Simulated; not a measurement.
Reactions of `[NH2][Hf]([F])([F])[Cl]`.

Computed with an electronic-structure code on PBE0-D4/def2-TZVP structures; ΔE is electronic, products minus reactants. CBS: MP2 limit from def2 TZ/QZ plus the TZ coupled-cluster correction, frozen cores. This one scheme is used for every species. Elements past krypton have def2 core potentials. For Br, Hf, I, W, Y outer-core shells are correlated without core-valence functions, which leaves a few kJ/mol of doubt a bond. Scalar relativity is left out up to krypton. One conformer a species, not always the lowest.

(1) Order these by ΔE at CCSD(T)/CBS, lowest first. (Best estimate.)
A. `[NH2][Hf]([F])([F])[Cl]` + HI → `[F][Hf]([F])([Cl])[I]` + NH₃
B. `[NH2][Hf]([F])([F])[Cl]` + `CSB(C)C` → `[CH3][Hf]([F])([F])[Cl]` + `CSB(C)N`
C. `[NH2][Hf]([F])([F])[Cl]` + `[SiH3][O][AlH][Br]` → `[NH2][Hf]([F])([Cl])[Br]` + `[F][AlH][O][SiH3]`
D. `[NH2][Hf]([F])([F])[Cl]` + H₂S → `[F][Hf]([F])([SH])[Cl]` + NH₃
E. `[NH2][Hf]([F])([F])[Cl]` + `C[O][Y]([NH2])[O]C` → `[NH2][Hf]([NH2])([F])[F]` + `C[O][Y]([Cl])[O]C`
F. `[NH2][Hf]([F])([F])[Cl]` + NH₃ → `[NH2][Hf]([NH2])([F])[F]` + HCl
G. `[NH2][Hf]([F])([F])[Cl]` + `F[SiH2]N[SiH2][SiH3]` → `[NH2][Hf]([F])([F])[F]` + `[SiH3][SiH2]N[SiH2]Cl`
H. `[NH2][Hf]([F])([F])[Cl]` + `C[O][W]([NH2])(=[O])=[S]` → `[NH2][Hf]([NH2])([F])[Cl]` + `C[O][W](=[O])([F])=[S]`

Largest T1 diagnostic: 0.022, for `C[O][W](=[O])([F])=[S]`.

Results:

(1) A (-79.2 kJ/mol), E (-45.1 kJ/mol), D (-21.4 kJ/mol), C (-12.0 kJ/mol), B (+5.4 kJ/mol), G (+31.9 kJ/mol), H (+67.5 kJ/mol), F (+101.9 kJ/mol).

Wall times of runs on species here (2 to 14 atoms): PBE0-D4/def2-TZVP relaxation (22 runs), 0.6 s to 3.2 min each on 2 to 4 threads, plus one NVIDIA H100 GPU for 5 of the runs; PBE0-D4/def2-TZVP vibrational analysis (19 runs), 1.5 s to 6.3 min each on 2 to 4 threads, plus one NVIDIA H100 GPU for 4 of the runs. They ran on various AMD EPYC and Arm Neoverse processors (where recorded). Some hosts and some GPUs were shared, and the program was a development build.
